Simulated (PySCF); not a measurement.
# Ionisation energy along the 7-electron series

Calculated with PySCF 2.14 and a two-component X2C-1e Hamiltonian (Gaussian nucleus, no Breit or QED terms), each ion in its own even-tempered basis scaled to its charge; GMP2 freezes nothing and drops the highest virtual spinors. Values in eV. NIST values: (m) measured, (s) semi-empirical, (t) theoretical.

```
  ion  configuration  GHF (spin-free)  GMP2 (spin-free)  GHF (screened spin-orbit)  GMP2 (screened spin-orbit)             NIST
Np⁸⁶⁺   [He] 2s2 2p3          28431.5           28432.0                    27240.0                     27240.7  27210 ± 240 (t)
Pu⁸⁷⁺   [He] 2s2 2p3          29120.2           29120.7                    27874.1                     27874.8  27840 ± 250 (t)
Am⁸⁸⁺   [He] 2s2 2p3          29818.7           29819.3                    28516.0                     28516.7  28500 ± 300 (t)
```

Between Z = 93 and Z = 95 the GMP2 (screened spin-orbit) value grows as Z to the power 2.15.
